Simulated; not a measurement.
`BN([SiH3])CC=C` + CH₃SH → `C=CSC` + `BN(C)[SiH3]` at 700 K and 1 bar (substitution at a C–C bond).

Gas-phase electronic energies from the program, PBE0-D4/def2-TZVP geometries. CBS: MP2 limit from def2 TZ/QZ plus the TZ coupled-cluster correction, frozen cores. This one scheme is used for every species. Each species was taken in one conformer, which may not be the lowest.

| species | CCSD(T)/CBS energy (Eh) | H − E (kJ/mol) | S (J/(mol·K)) |
| --- | --- | --- | --- |
| `BN([SiH3])CC=C` | -488.76701 | 431.4 | 530.0 |
| CH₃SH | -438.22835 | 160.2 | 309.0 |
| `C=CSC` | -515.51530 | 276.9 | 410.6 |
| `BN(C)[SiH3]` | -411.47782 | 317.6 | 440.1 |

H − E and S are ideal-gas, rigid-rotor, harmonic terms from PBE0-D4/def2-TZVP, for one conformer and one mirror image of each species. 1 Eh = 2625.50 kJ/mol, R = 8.31446 J/(mol·K).

Question: By hand: ΔE, ΔH, ΔS and ΔG.

Answer: ΔE = (-515.51530) + (-411.47782) − (-488.76701) − (-438.22835) = 0.00224 Eh = 5.9 kJ/mol. Δ(H − E) = 276.9 + 317.6 − 431.4 − 160.2 = 2.9, so ΔH = 8.8 kJ/mol. ΔS = 410.6 + 440.1 − 530.0 − 309.0 = 11.7 J/(mol·K). ΔG = 8.8 − 700 × (11.7)/1000 = 0.6 kJ/mol.

Question: By hand: the equilibrium constant, and the temperature at which ΔG would vanish if ΔH and ΔS stayed fixed.

Answer: log₁₀ K = −ΔG/(RT ln 10) = 0.0. ΔG = 0 at ΔH/ΔS = 752 K, though so small a ΔH makes that figure unsure.

TΔS isn't small against ΔH here. The sign of ΔG lies within the doubt. A doubt of 5 kJ/mol in ΔE shifts log₁₀ K by 0.4 here. Other conformers and mirror images would add mixing entropy, several J/(mol·K) or more a flexible species. These are equilibria of isolated gas molecules and say nothing of rates. Largest T1 diagnostic: 0.012 (customary marks: 0.02 for closed shells, 0.045 for open ones).

Wall-clock times of runs on species here (6 to 16 atoms): PBE0-D4/def2-TZVP relaxation (4 runs), 2.7 to 62 s each; PBE0-D4/def2-TZVP vibrational analysis (4 runs), 7.5 s to 3.8 min each. They ran on 2 to 4 threads of AMD EPYC 9R45 or Intel Xeon 6975P-C (where recorded). Some hosts were shared with other jobs. The program was a development build.
